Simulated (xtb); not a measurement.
C$_{3}$H$_{5}$ (SMILES [CH-]1CC1), charge -1, singlet, from a rough starting geometry.

Input for xtb:
```
$ xtb mol.xyz --gfn 2 --chrg -1 --opt vtight --json

# file mol.xyz
8

C      0.01952521     1.04384426     0.12467248
C      0.71521398    -0.18796576     0.10133261
C     -0.76808072    -0.24927923     0.06900000
H     -0.03315448     1.61342023    -0.83317580
H      1.29274917    -0.51220604    -0.80506682
H      1.29208388    -0.58394367     1.10285569
H     -1.29280269    -0.54202036     1.07614812
H     -1.30209738    -0.61381202    -0.80196432
```

Q: What does this run give for the HOMO-LUMO gap, total energy at the end of the optimisation?

A: 
The HOMO-LUMO gap comes out as 7.32 eV and the total energy at the end of the optimisation comes out as -9.0200 Eh.
